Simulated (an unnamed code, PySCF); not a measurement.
System: C2HClF3, net charge 0, doublet state. SMILES: FC(F)(F)[CH]Cl
Geometry from a B3LYP-D3(BJ)/def2-TZVP (unnamed code) optimisation:
```xyz
7

C     -0.7386    -0.3504    -0.4490
C      0.7112    -0.2614    -0.1418
F      1.2192     0.9650    -0.3855
F      1.3852    -1.1440    -0.9025
F      0.9865    -0.5386     1.1506
Cl    -1.8261     0.6583     0.3499
H     -1.1092    -1.0622    -1.1675
```
Charge 0, spin multiplicity 2.

Wanted: size of the dipole moment, in D. Terms: 6-311+G** with 5d, 6d on Na to Ar in the unnamed code; no dispersion term unless named; UHF or UKS for open shells; six Cartesian d functions in 6-31G* and its kin unless marked 5d; no spin-orbit coupling; non-relativistic. First-principles rows: single points at B3LYP-D3(BJ) geometries (unnamed code).

```csv
level,program,size of the dipole moment (D)
PBE/STO-3G,unnamed code,1.05
BP86/def2-SVP,PySCF,1.69
B3LYP/6-31G*,unnamed code,1.66
B3LYP/6-31+G*,unnamed code,1.99
B3LYP/def2-SVP,unnamed code,1.84
M06-2X/6-31G* (5d),PySCF,1.77
M06-2X/6-311+G**,PySCF,2.11
```

No value to compare with is used here. The 7 habitual levels span 1.05 (PBE/STO-3G) to 2.11 D (M06-2X/6-311+G**).

The levels are drawn from those run, B3LYP/6-31G* more often than the rest, none by its result; left out are runs that failed, that the program found above a lower state of the same kind, or whose <S^2> lies over 0.5 above the pure value.
